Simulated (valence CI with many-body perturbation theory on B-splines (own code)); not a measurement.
# Hs³⁴⁺: E2, M1 decay

Level of theory: configuration interaction combined with many-body perturbation theory (CI+MBPT): six valence electrons over a frozen Dirac-Fock core [Xe] 4f14, radial functions for each j: 7 s, 7 p, 8 d, 6 f, 4 g, 1 h, with the one-electron correlation potential Σ1, the two-electron term Σ2, the three-electron term Σ3, Breit, model QED; selected CI, second order for the rest, scaled by the run's own slope (own B-spline code, finite nucleus).

The last digits are not significant, and no measured levels were compared; by estimate large intervals hold to a few tenths of a per cent, small ones and those within an open d or f shell to about a per cent. Not all symmetries were solved, so the list stops early. Among the levels kept, up to 450 cm⁻¹ of a level comes from second order outside the variational space, and about a tenth of that is noise between levels of different J, which matters for small intervals. Only levels of the ground parity were solved; by the run's estimate the other parity begins above the list, which can be wrong where configurations are misplaced.

Lines 1 to 9 of 9 in falling wavelength, among levels below 31.515 eV, chosen from the decays that carry over 1 % of a level's rate. Wavelengths and rates use the calculated energies. Electric multipoles are in the length gauge, E1 and E2 with the static RPA response of the core. Weak lines are less certain than strong ones. Lines between different terms over intervals too small for the method are left out, as are lines whose strength nearly cancels. The highest levels of a list are the least certain.

Levels are named by their leading jj configuration (3d3/2^4 stands for four electrons in 3d with j = 3/2), which in mixed levels can hold well under half, so a name can repeat and another be missing.

```csv
λ vac (Å),Upper,Lower,Type,A (s⁻¹),Branch %
5700,(5d3/2^4 5d5/2^2) J=2,(5d3/2^4 5d5/2^2) J=4,E2,4.06e-03,100.0
2210,(5d3/2^4 5d5/2^2) J=0,(5d3/2^4 5d5/2^2) J=2,E2,1.78e+00,100.0
565.8,(5d3/2^3 5d5/2^3) J=1,(5d3/2^4 5d5/2^2) J=0,M1,4.23e+04,12.2
475.0,(5d3/2^3 5d5/2^3) J=3,(5d3/2^4 5d5/2^2) J=2,M1,8.14e+04,27.2
450.5,(5d3/2^3 5d5/2^3) J=1,(5d3/2^4 5d5/2^2) J=2,M1,3.04e+05,87.8
438.4,(5d3/2^3 5d5/2^3) J=3,(5d3/2^4 5d5/2^2) J=4,M1,2.18e+05,72.7
432.7,(5d3/2^3 5d5/2^3) J=4,(5d3/2^4 5d5/2^2) J=4,M1,2.67e+05,99.9
396.9,(5d3/2^3 5d5/2^3) J=5,(5d3/2^4 5d5/2^2) J=4,M1,6.00e+04,98.8
396.9,(5d3/2^3 5d5/2^3) J=5,(5d3/2^4 5d5/2^2) J=4,E2,6.48e+02,1.1
```

The calculation behind this needed 43 min on one thread of Intel Xeon at 2.3 GHz. The host was shared with other jobs, which can slow a run.
